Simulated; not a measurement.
Results of a calculation; reference values are marked as such.
Problem. Species: Ac47+. Configuration: [Kr] 4d6. Code: a radial shooting solver on a logarithmic mesh with Libxc functionals. Model: Dirac Kohn-Sham, PBE, spin-unpolarised, spherical densities, finite nucleus; open shells fill j = l - 1/2 first; Fermi nuclear charge, rms radius 5.6697 fm.

Spin-orbit splittings of the eigenvalues, e(l+1/2) - e(l-1/2), with zeta = 2 splitting/(2l+1) and mean radii in bohr:

shell  occ.  splitting (eV)  zeta (eV)  <r> j=l-1/2  <r> j=l+1/2
2p        6            3250       2167      0.04832      0.05812
3p        6           758.6      505.7       0.1442       0.1611
3d       10           157.3      62.91       0.1391       0.1441
4p        6           240.1      160.1       0.3086       0.3345
4d        6               ?          ?       0.3224       0.3295

Estimate the 4d splitting.

Solution. 49.29 eV (zeta = 19.72 eV).

Time and hardware: the run behind this took 0.11 s on one thread (processor not recorded).
